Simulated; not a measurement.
## Ligand exchange: HCN + C2H8MgN2 → CH2N2 + C2H7MgN

Gas-phase species: HCN (hydrogen cyanide) `C#N`, singlet; C2H8MgN2 `C[N](C)[Mg][NH2]`, singlet; CH2N2 (cyanamide) `N#CN`, singlet; C2H7MgN `C[N](C)[MgH]`, singlet. The partners trade H for NH2: C–H and Mg–NH2 bonds give way to C–NH2 and Mg–H.

Shapes, held fixed at every level: PBE0-D4/def2-TZVP. Programs: an electronic-structure code. The zero-point and thermal change to 298 K, harmonic and unscaled (PBE0-D4/def2-TZVP), is -6.1 kJ/mol.

Task: Estimate ΔH(298 K) of this reaction.

Result: The highest level, CCSD(T)/def2-TZVPP, gives ΔH(298 K) = +95.4 kJ/mol; the levels span +67.6 to +95.4. The column of differences is taken from that level and isn't an error. No measured value is set beside it here. Outer-core shells of Mg are correlated, in sets that cover them unevenly. CCSD(T)/def2-TZVPP lies outside the range of the other correlated levels here, so it shouldn't be taken on trust. Core time is wall time times threads, on shared x86 and Arm servers, and rough.

| level | kind | ΔH(298 K) (kJ/mol) | less CCSD(T)/def2-TZVPP | core time (sum over the molecules) |
| --- | --- | --- | --- | --- |
| HF/def2-TZVPP | Hartree–Fock | +78.8 | -16.6 | – |
| PBE-D4/def2-TZVPP | GGA | +67.6 | -27.8 | 18 s |
| r2SCAN-D4/def2-TZVPP | meta-GGA | +78.8 | -16.6 | 28 s |
| B3LYP-D4/def2-TZVPP | global hybrid | +78.7 | -16.7 | 26 s |
| PBE0-D4/def2-TZVPP | global hybrid | +69.1 | -26.3 | 18 s |
| r2SCAN0-D4/def2-TZVPP | global hybrid | +77.7 | -17.7 | 28 s |
| CCSD(T)/def2-TZVPP | coupled cluster or CI | +95.4 | 0.0 | – |

Time and hardware: 28 timed runs behind this (inputs of 3 to 13 atoms) took 0.3 to 96 s of wall time each (median 2.1 s), on 2 to 4 threads of various Arm Neoverse and Intel Xeon processors (where recorded). For example: PBE-D4/def2-TZVPP single point (4 runs), 0.35 to 2.2 s each; PBE0-D4/def2-TZVP vibrational analysis (4 runs), 3.6 to 96 s each. The times give a sense of scale, and aren't a controlled comparison. Some hosts were shared, so the times are rough. The program was a development build.
